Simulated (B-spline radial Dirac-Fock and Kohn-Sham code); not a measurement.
# Scattering functions of Th⁴³⁺

System: thorium as Th⁴³⁺, [Kr] 4d10 4f1.

Input of the calculation (task.json; shells as n, l, electrons):

```json
{"items": [{
  "Z": 90,
  "q": 43,
  "cfg": [[1, 0, 2], [2, 0, 2], [2, 1, 6], [3, 0, 2], [3, 1, 6], [3, 2, 10], [4, 0, 2], [4, 1, 6], [4, 2, 10], [4, 3, 1]],
  "A": 232,
  "rrms": 5.7848,
  "do": ["scatter"],
  "s": [0.0, 0.04, 0.05, 0.07, 0.08, 0.11, 0.14, 0.17, 0.22, 0.27, 0.34, 0.43, 0.55, 0.69, 0.87, 1.1, 1.39, 1.76, 2.22, 2.8, 3.53, 4.46, 5.64],
  "pz": [0, 0.1, 0.14, 0.2, 0.29, 0.41, 0.58, 0.83, 1.2, 1.7, 2.4, 3.4, 4.8, 6.9, 9.8, 14.0, 20.0, 28.0, 40.0, 57.0, 81.0],
  "hv_scatter": [1000, 2000, 8047.8, 10000, 17479.3, 20000, 50000, 500000]
}]}
```

Launch: `python xray_run.py task.json out`

Calculated with a radial finite-basis atomic code, using Dirac-Fock orbitals of the configuration average with a finite nucleus. f₀ is the Fourier transform of the spherical electron density, S the Waller-Hartree incoherent function, and s = sin θ/λ.

```tsv
s (Å⁻¹)	f₀	S
0	47.000	0.000
0.04	46.967	0.026
0.05	46.948	0.041
0.07	46.899	0.081
0.08	46.868	0.105
0.11	46.751	0.199
0.14	46.598	0.320
0.17	46.409	0.470
0.22	46.017	0.779
0.27	45.531	1.158
0.34	44.705	1.795
0.43	43.413	2.770
0.55	41.354	4.277
0.69	38.599	6.213
0.87	34.766	8.789
1.1	29.899	11.971
1.39	24.552	15.639
1.76	19.616	19.791
2.22	15.957	24.161
2.8	13.146	28.344
3.53	10.206	32.011
4.46	7.241	35.303
5.64	5.294	38.285
```

f₀ starts at the number of electrons, 47, and has fallen to half at s ≈ 1.47 Å⁻¹. The sum of ⟨r²⟩ over the electrons is 2.802 bohr².
